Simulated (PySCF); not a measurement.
# Curvature of the energy in the electron number along the noble gases, charge +1

Calculated with PySCF 2.14, in aug-cc-pVDZ, non-relativistic, aug-cc-pV(D+d)Z, non-relativistic, aug-cc-pVDZ-PP with ECP10MDF, ECP, aug-cc-pVDZ-PP with ECP28MDF, ECP, aug-cc-pVDZ-PP with ECP60MDF, ECP: one orbital is emptied in steps, and each cell gives the departure of E from the straight line at half an electron, in eV (from a cubic fit). The exact functional gives zero.

```tsv
species	orbital	LDA	PBE	r2SCAN	PBE0	BHandHLYP	LC-wPBE	wB97X	UHF
Ne⁺	2p beta	-2.57	-2.48	-2.22	-1.69	-0.94	-1.10	-1.05	0.65
Ar⁺	3p beta	-1.57	-1.52	-1.39	-1.07	-0.65	-0.33	-0.43	0.28
Xe⁺	5p beta	-1.17	-1.13	-1.03	-0.81	-0.52	-0.11	-0.25	0.17
Rn⁺	6p beta	-1.11	-1.07	-0.97	-0.77	-0.50	-0.09	-0.24	0.15
```

Task: Estimate the missing row, Kr⁺.

Result: The calculation gives LDA -1.38; PBE -1.32; r2SCAN -1.22; PBE0 -0.94; BHandHLYP -0.60; LC-wPBE -0.22; wB97X -0.35; UHF 0.21.

Task: How does the mean departure depend on the functional?

Result: LDA -1.56 eV; PBE -1.50 eV; r2SCAN -1.37 eV; PBE0 -1.06 eV; BHandHLYP -0.64 eV; LC-wPBE -0.37 eV; wB97X -0.46 eV; UHF 0.29 eV. Semilocal functionals are convex (delocalisation error), Hartree-Fock is concave or straight, and exact exchange removes curvature roughly in proportion to its share, so among the functionals the range-separated hybrids usually come closest to zero.

No spin-orbit coupling is included.

Cost: 32 of the runs behind this (PySCF) took 0.05 to 4.7 s of wall time each (median 0.92 s), on one thread of various Arm Neoverse and Intel Xeon processors. The hosts were shared with other jobs.
